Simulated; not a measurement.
Atom: Tc (charge 0, sextet).

Wanted: ionisation energy (to the septet state of charge +1; each state is the SCF solution reached for its spin), in eV. Frozen core in correlated methods unless marked; unrestricted references for open shells; no spin-orbit coupling. Frozen are the shells of the preceding noble gas and the d and f shells that filled before the atom's block. Elements after Kr use the def2 effective core potentials (scalar-relativistic). Basis-set limits of correlation are two-point, X^-3; Hartree-Fock from the larger set.

```
level           program  ionisation energy (eV)
--------------  -------  ----------------------
HF/def2-TZVPPD  unnamed                    5.54
```

Question: Predict the CCSD(T)/CBS(def2-TZVPPD,def2-QZVPPD) result.

Answer: 7.00 eV, so HF/def2-TZVPPD differs from it by -1.46 eV.
